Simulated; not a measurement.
Results of a calculation; reference values are marked as such.
Mean orbital radii <r> (bohr) of the rutherfordium ion Rf2+, [Rn] 5f14 7s2, at several levels of relativity; Dirac values are averaged over j with weights 2j + 1. Spin-unpolarised spherical Kohn-Sham, PBEsol, point nucleus unless stated (finite: rms radius 5.9532 fm), a radial shooting solver on a logarithmic mesh with Libxc functionals. A level marked "c x" has the speed of light scaled by that factor.

shell,non-rel.,Dirac,"Dirac, c x 1.25","Dirac, c x 3","change of magnitude, last against first (%)"
3d,0.1217,0.1187,0.1197,0.1213,-0.29
4s,0.3118,0.2607,0.2814,0.3069,-1.56
4p,0.3093,0.2844,0.2940,0.3068,-0.82
4d,0.3015,0.2972,0.2985,0.3010,-0.19
4f,0.2813,0.2857,0.2838,0.2817,+0.12
5s,0.6231,0.5248,0.5641,0.6135,-1.53
5p,0.6426,0.5945,0.6128,0.6376,-0.78
5d,0.6932,0.6899,0.6902,0.6925,-0.10
6s,1.389,1.139,1.241,1.365,-1.69
5f,0.8789,0.9415,0.9140,0.8841,+0.60
6p,1.539,1.428,1.471,1.528,-0.71
7s,3.309,2.820,3.031,3.267,-1.27

Cost: 4 timed runs behind this needed 0.2 to 0.3 s of wall time each, on one thread (processor not recorded).
